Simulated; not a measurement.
The numbers below are computed, except where a source is named.
Species: the californium ion Cf3+. Configuration: [Xe] 4f14 5d10 5f9 6s1.75 6p6 6d0.25 (fractional occupations, a model configuration).

Code: a radial shooting solver on a logarithmic mesh with Libxc functionals. Model: scalar-relativistic Kohn-Sham, LDA (Slater exchange, Perdew-Wang correlation), spin-polarised, spherical densities, finite nucleus; open shells are filled with parallel spins first (spin-orbit coupling, left out, can overturn this in heavy ions); Fermi nuclear charge, rms radius 5.84 fm (estimated from 0.836 A^(1/3) + 0.57 fm).

Energy parts (hartree):
part                       energy
total                 -32895.0074
kinetic                39748.6595
electron-nucleus      -84164.7815
Hartree                12034.3914
exchange-correlation    -513.2767

Orbitals (lengths in bohr, moments of r in powers of bohr; r(90%) holds 90 % of the orbital's charge):
orbital,occ.,eigenvalue (hartree),<r^4>,r(90%)
1s up,1,-4976.568,1.392e-07,0.0231
1s down,1,-4976.567,1.392e-07,0.0231
2s up,1,-954.7908,0.00001844,0.0815
2s down,1,-954.7885,0.00001844,0.0815
2p up,3,-775.2078,0.00001795,0.0809
2p down,3,-775.2057,0.00001795,0.0809
3s up,1,-246.7271,0.0006486,0.198
3s down,1,-246.7023,0.0006486,0.198
3p up,3,-197.5973,0.0008132,0.210
3p down,3,-197.5714,0.0008131,0.210
3d up,5,-158.9088,0.0006334,0.198
3d down,5,-158.8875,0.0006333,0.198
4s up,1,-65.91656,0.01269,0.413
4s down,1,-65.89778,0.01269,0.413
4p up,3,-49.90196,0.01823,0.453
4p down,3,-49.88436,0.01821,0.453
4d up,5,-35.18693,0.02247,0.479
4d down,5,-35.16754,0.02243,0.479
4f up,7,-20.10779,0.02340,0.485
4f down,7,-20.08126,0.02333,0.485
5s up,1,-15.93769,0.2104,0.830
5s down,1,-15.85907,0.2091,0.829
5p up,3,-10.82270,0.3543,0.947
5p down,3,-10.72593,0.3520,0.946
5d up,5,-5.83478,0.6866,1.12
5d down,5,-5.72366,0.6842,1.12
6s up,1,-3.19756,4.782,1.82
6s down,0.75,-3.09497,4.936,1.83
6p up,3,-1.96054,11.59,2.27
6p down,3,-1.88337,12.28,2.31
5f up,7,-1.29891,4.332,1.76
5f down,2,-1.18930,4.861,1.80
7s up,0,-0.90495,128.5,4.14
6d up,0.25,-0.90142,55.19,3.38
7s down,0,-0.88074,136.6,4.21
6d down,0,-0.86163,61.27,3.47
7p up,0,-0.63387,321.7,5.21
7p down,0,-0.61752,346.3,5.31
7d up,0,-0.37658,1425,7.58
7d down,0,-0.36842,1550,7.74
6f up,0,-0.33830,1000,7.01
6f down,0,-0.33037,1117,7.20

The highest occupied level is 6d up at -24.529 eV. The configuration is held as typed, so some empty levels lie below it. Summed over all electrons, <r^2> = 49.89 bohr^2, which gives a Langevin (diamagnetic) susceptibility term of -39.5 x 10^-6 cm^3/mol. The electron density at the nucleus is 1.144e+07 e/bohr^3 (large components only).

Cost: the run behind this took 0.49 s (wall time) on one thread (processor not recorded).
